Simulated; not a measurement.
Isolated molecules relaxed with PBE0-D4/def2-TZVP; ΔE leaves out vibrations. CCSD(T)/CBS is the MP2 limit (def2-TZVPP, def2-QZVPP) plus CCSD(T) − MP2 in def2-TZVPP, frozen cores. DFT in def2-TZVPP. Each species was taken in one conformer, which may not be the lowest.

Reaction (substitution at a C–C bond): `C=CCCCCCC` + `OC(F)(F)F` → `C=CCOC(F)(F)F` + `CCCCC`

```tsv
level	ΔE (eV)
r2SCAN-D4	0.37
PBE	0.36
MP2/def2-TZVPP	0.49
MP2/def2-QZVPP	0.50
```

Question: What does CCSD(T)/CBS give? (Best estimate.)

Answer: the program gave: +0.43 eV. The listed levels differ from it by -0.06, -0.07, 0.06, 0.07 eV.

Largest T1 diagnostic among the species: 0.012.

The D4 term adds +0.04 eV with B3LYP and +0.02 eV with PBE0; it sums over pairs of atoms, weighted by their polarisabilities, and B3LYP, whose exchange is more repulsive, gets the larger term. From PBE to PBE0 (25 % exact exchange), in def2-TZVPP and without D4, ΔE moves by +0.04 eV.

B3LYP here is the variant with VWN-RPA as its local correlation; programs differ in this.

CCSD(T)/CBS has its own doubt, a few kJ/mol and more with outer-core shells, so smaller differences from it don't rank the levels.

Wall-clock times of runs on species here (6 to 24 atoms): PBE0-D4/def2-TZVPP single point (4 runs), 1.6 to 5.5 s each on 2 to 4 threads, plus one NVIDIA H100 GPU for 3 of the runs; PBE0-D4/def2-TZVP vibrational analysis, 60 s on 2 threads. The processor was AMD EPYC 7R13 (where recorded). Some hosts and some GPUs were shared, so the times are rough. The program was a development build.
